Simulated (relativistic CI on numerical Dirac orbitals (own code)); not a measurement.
Calculated levels, Xe15+

Computed by Dirac-Coulomb-Breit CI, separate exchange-only KLI orbitals for each configuration, model QED, unscaled Slater integrals (own radial code, finite nucleus).

Configuration list (outside the closed core [Ar] 3d10): 4s2.4p6.4d3, 4s2.4p5.4d4, 4s2.4p6.4d2.4f, 4s.4p6.4d4, 4s2.4p6.4d2.5s, 4s2.4p5.4d3.4f, 4s2.4p6.4d2.5p, 4s.4p6.4d3.4f, 4s2.4p6.4d.4f.5s, 4s2.4p6.4d2.5d, 4s2.4p6.4d.5s.5p, 4s2.4p5.4d3.5s, 4s2.4p6.4d2.5f, 4s2.4p6.4d2.6s, 4s2.4p5.4d3.5p, 4s2.4p6.4d2.6p, 4s2.4p6.4d2.5g, 4s2.4p6.4d2.6d, 4s2.4p6.4d2.6f, 4s2.4p6.4d2.7s, 4s2.4p6.4d.4f2, 4s2.4p6.4f3, 4s2.4p6.4f2.5s, 4s2.4p5.4d.4f3, 4s2.4p6.4f2.5p, 4s2.4p6.4d.5s2, 4s2.4p6.4f.5s2, 4s2.4p5.4d.4f.5s2, 4s2.4p6.5s2.5p, 4s2.4p6.4d.5p2, 4s2.4p6.4f.5p2, 4s2.4p6.5s.5p2, 4s2.4p5.4d.4f.5p2, 4s2.4p6.5p3. Double excitations out of closed p, d and f shells are left out; levels of such configurations are missing from the list, as are those of other unlisted configurations, and high levels can miss mixing partners. These lack a partner that the ground configuration has and come out too high: 4s.4p6.4d3.4f, 4s2.4p6.4d2.5d, 4s2.4p5.4d3.5s, 4s2.4p6.4d2.5f, 4s2.4p6.4d2.6s.

The lowest level is 4s2.4p6.4d3 4F_3/2, with 86 % of that term; Hund's rules for 4s2.4p6.4d3 give 4F with J = 3/2, in agreement.

```tsv
No.	Configuration	Term	J	E (cm⁻¹)	%	jj configuration (%)
1	4s2.4p6.4d3	4F	3/2	0	86	4d3/2^3 (66)
2	4s2.4p6.4d3	4F	5/2	10934	94	4d3/2^2 4d5/2 (88)
3	4s2.4p6.4d3	4F	7/2	20497	88	4d3/2 4d5/2^2 (49)
4	4s2.4p6.4d3	4F	9/2	27494	65	4d3/2^2 4d5/2 (55)
5	4s2.4p6.4d3	4P	3/2	30658	55	4d3/2^2 4d5/2 (75)
6	4s2.4p6.4d3	4P	1/2	34258	78	4d3/2^2 4d5/2 (91)
7	4s2.4p6.4d3	2G	7/2	45256	85	4d3/2 4d5/2^2 (62)
8	4s2.4p6.4d3	2H	9/2	46628	57	4d3/2^2 4d5/2 (43)
9	4s2.4p6.4d3	4P	5/2	48153	92	4d3/2 4d5/2^2 (60)
10	4s2.4p6.4d3	2D	3/2	56064	48	4d3/2 4d5/2^2 (90)
11	4s2.4p6.4d3	2P	1/2	60277	78	4d3/2 4d5/2^2 (91)
12	4s2.4p6.4d3	2H	11/2	63153	98	4d3/2 4d5/2^2 (98)
13	4s2.4p6.4d3	2D	5/2	68980	92	4d3/2 4d5/2^2 (66)
14	4s2.4p6.4d3	2G	9/2	71531	56	4d5/2^3 (74)
15	4s2.4p6.4d3	2F	5/2	81998	89	4d3/2 4d5/2^2 (52)
16	4s2.4p6.4d3	2P	3/2	82281	58	4d5/2^3 (85)
17	4s2.4p6.4d3	2F	7/2	82563	94	4d3/2 4d5/2^2 (85)
18	4s2.4p6.4d3	2D	3/2	126841	98	4d3/2 4d5/2^2 (84)
19	4s2.4p6.4d3	2D	5/2	129003	87	4d5/2^3 (63)
20	4p5.4d4(5D)	6D°	5/2	654431	68	4p3/2^3 4d3/2^3 4d5/2 (56)
21	4p5.4d4(5D)	6D°	7/2	655044	73	4p3/2^3 4d3/2^2 4d5/2^2 (56)
22	4p5.4d4(5D)	6D°	3/2	656849	60	4p3/2^3 4d3/2^4 (35)
23	4p5.4d4(5D)	6D°	9/2	659013	74	4p3/2^3 4d3/2^2 4d5/2^2 (46)
24	4p5.4d4(5D)	6D°	1/2	667045	73	4p3/2^3 4d3/2^3 4d5/2 (53)
25	4p5.4d4(5D)	6F°	11/2	685460	83	4p3/2^3 4d3/2^2 4d5/2^2 (43)
26	4p5.4d4(3P)	4P°	3/2	694452	24	4p3/2^3 4d3/2^2 4d5/2^2 (42)
27	4p5.4d4(5D)	4F°	3/2	695562	23	4p3/2^3 4d3/2^3 4d5/2 (50)
28	4p5.4d4(5D)	6F°	9/2	699357	36	4p3/2^3 4d3/2^2 4d5/2^2 (37)
29	4p5.4d4(3F)	4D°	7/2	700083	44	4p3/2^3 4d3/2^3 4d5/2 (63)
30	4p5.4d4(3F)	4D°	5/2	700583	29	4p3/2^3 4d3/2^2 4d5/2^2 (57)
31	4p5.4d4(3F)	4D°	1/2	702786	69	4p3/2^3 4d3/2^2 4d5/2^2 (67)
32	4p5.4d4(5D)	4F°	7/2	702995	38	4p3/2^3 4d3/2^2 4d5/2^2 (45)
33	4p5.4d4(3G)	4F°	5/2	705357	43	4p3/2^3 4d3/2^2 4d5/2^2 (45)
34	4p5.4d4(3F)	4F°	9/2	706523	29	4p3/2^3 4d3/2^3 4d5/2 (50)
35	4p5.4d4(3G)	4F°	3/2	706713	42	4p3/2^3 4d3/2^2 4d5/2^2 (43)
36	4p5.4d4(3H)	4G°	7/2	707904	34	4p3/2^3 4d3/2^2 4d5/2^2 (58)
37	4p5.4d4(3H)	4G°	5/2	709895	57	4p3/2^3 4d3/2^3 4d5/2 (34)
38	4p5.4d4(3F)	4D°	3/2	710810	35	4p3/2^3 4d3/2^2 4d5/2^2 (65)
39	4p5.4d4(3H)	4H°	11/2	712840	52	4p3/2^3 4d3/2^2 4d5/2^2 (61)
40	4p5.4d4(3P)	4D°	7/2	714603	40	4p3/2^3 4d3/2^2 4d5/2^2 (59)
41	4p5.4d4(3H)	4G°	9/2	714921	55	4p3/2^3 4d3/2^2 4d5/2^2 (58)
42	4p5.4d4(3F)	4G°	11/2	715658	62	4p3/2^3 4d3/2^2 4d5/2^2 (42)
43	4p5.4d4(3P)	4D°	5/2	716268	35	4p3/2^3 4d3/2^2 4d5/2^2 (55)
44	4p5.4d4(3H)	4H°	13/2	717595	59	4p3/2^3 4d3/2^2 4d5/2^2 (86)
45	4p5.4d4(3D)	4P°	5/2	721901	42	4p3/2^3 4d3/2^2 4d5/2^2 (57)
```

Energies count from the lowest computed level; ° marks odd parity. Percentages are summed over parent terms; the parents shown are those of the largest component, closed shells are left out there. Filled j subshells are mostly left out of the jj labels.

The mean weight of the leading LS term, summed over parents, in these 45 levels is 62 %, and that of the leading jj configuration (from the same eigenvectors) 61 %.

At this charge energies of transitions that change n are usually good to better than 1 %, and those within a shell (Δn = 0) to a few per cent. Terms inside the open d or f shell come out 10 to 20 % too wide with unscaled integrals. Levels and lines within the n = 5 or 6 shells can be off by up to 10 % or somewhat more, and those that change n by about 2 %, since core polarisation is missing.

LS names give the leading component of a level, which can be under half, so a name can repeat, a term be missing and a line seem to break the LS rules.

Cost: the run behind this took 8.9 s of wall time on one thread of Intel Xeon 6975P-C (Granite Rapids). The host was shared, so the time is rough.
